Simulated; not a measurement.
Po52+, 32 electrons, occupied as [Ar] 3d10 4s2 4p2 (the NIST ground configuration). Calculated with a radial shooting solver on a logarithmic mesh with Libxc functionals: Dirac Kohn-Sham, PBE, spin-unpolarised, spherical densities, point nucleus; open shells are shared between the two j in proportion to 2j + 1.

Normalised radial functions P(r) = r R(r) (large component), r in bohr:

```
   r/bohr * 3p3/2, o 3d3/2, + 4s1/2 (the largest magnitude, 2.64, reaches the edge; | marks zero, & curves that meet)
 0.001547                             &   +
 0.001967                             &   +
 0.002501                             &    +
 0.003154                             o*   +
 0.004009                             o*    +
 0.005097                             o *   +
 0.006479                             o *   +
 0.008237                             o   * +
  0.01039                             o    &
  0.01321                             |o +   *
  0.01679                             |&        *
  0.02134                           + | o         *
  0.02691                       +     |   o          *
  0.03421                     +       |     o         *
  0.04349                    +        |         o     *
  0.05529                      +      |          *  o
  0.07029                            +|  *               o
  0.08864                     *       |     +                 o
   0.1127         *                   |            +             o
   0.1433   *                         |           +             o
   0.1821   *                         |  +                  o
   0.2297          *        +         |              o
    0.292         +         *         |       o
   0.3712         +               *   |  o
   0.4718                 +          *|o
   0.5998                         +   &
   0.7564                            +&
   0.9616                             &
```

3p3/2: eigenvalue -5924.2 eV, 1 radial node at r = 0.0749 bohr, <r> = 0.171 bohr, 90 % of the charge inside 0.255 bohr. 3d3/2: eigenvalue -5479.4 eV, 0 radial nodes, <r> = 0.148 bohr, 90 % of the charge inside 0.229 bohr. 4s1/2: eigenvalue -3297.0 eV, 3 radial nodes at r = 0.0180, 0.0732, 0.193 bohr, <r> = 0.328 bohr, 90 % of the charge inside 0.465 bohr.

Cost: the run behind this took 0.14 s (wall time) on one thread (processor not recorded).
